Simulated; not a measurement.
Mn+, configuration [Ar] 3d5 4s1. Calculated with a radial shooting solver on a logarithmic mesh with Libxc functionals: scalar-relativistic Kohn-Sham, PBE, spin-polarised, spherical densities, finite nucleus; open shells are filled with parallel spins first; Fermi nuclear charge, rms radius 3.7057 fm.

Normalised radial functions P(r) = r R(r), r in bohr:

| r | 3s up | 3p down |
|---|---|---|
| 0.002623 | 0.0725 | 0.0013 |
| 0.003443 | 0.0928 | 0.0022 |
| 0.004483 | 0.1171 | 0.0036 |
| 0.005837 | 0.1465 | 0.0060 |
| 0.007662 | 0.1824 | 0.0099 |
| 0.009977 | 0.2223 | 0.0161 |
| 0.0131 | 0.2667 | 0.0264 |
| 0.01705 | 0.3093 | 0.0423 |
| 0.0222 | 0.3448 | 0.0668 |
| 0.02914 | 0.3629 | 0.1050 |
| 0.03795 | 0.3478 | 0.1588 |
| 0.04941 | 0.2831 | 0.2325 |
| 0.06486 | 0.1486 | 0.3295 |
| 0.08446 | -0.0510 | 0.4363 |
| 0.11 | -0.2962 | 0.5344 |
| 0.1444 | -0.5317 | 0.5859 |
| 0.188 | -0.6419 | 0.5335 |
| 0.2467 | -0.5215 | 0.3218 |
| 0.3213 | -0.1330 | -0.0456 |
| 0.4183 | 0.4346 | -0.5055 |
| 0.5491 | 0.9744 | -0.9269 |
| 0.715 | 1.2084 | -1.1251 |
| 0.931 | 1.0736 | -1.0443 |
| 1.222 | 0.6996 | -0.7518 |
| 1.591 | 0.3400 | -0.4275 |
| 2.072 | 0.1174 | -0.1863 |
| 2.72 | 0.0255 | -0.0560 |
| 3.541 | 0.0034 | -0.0113 |
| 4.648 | 0.0002 | -0.0013 |
| 6.053 | 0.0000 | -0.0001 |
| 7.881 | 0.0000 | 0.0000 |

3s up: eigenvalue -95.595 eV, 2 radial nodes at r = 0.0795, 0.343 bohr, <r> = 0.852 bohr, 90 % of the charge inside 1.28 bohr. 3p down: eigenvalue -59.079 eV, 1 radial node at r = 0.312 bohr, <r> = 0.908 bohr, 90 % of the charge inside 1.40 bohr.

Cost: the calculation behind this took 0.13 s of wall time on one thread (processor not recorded).
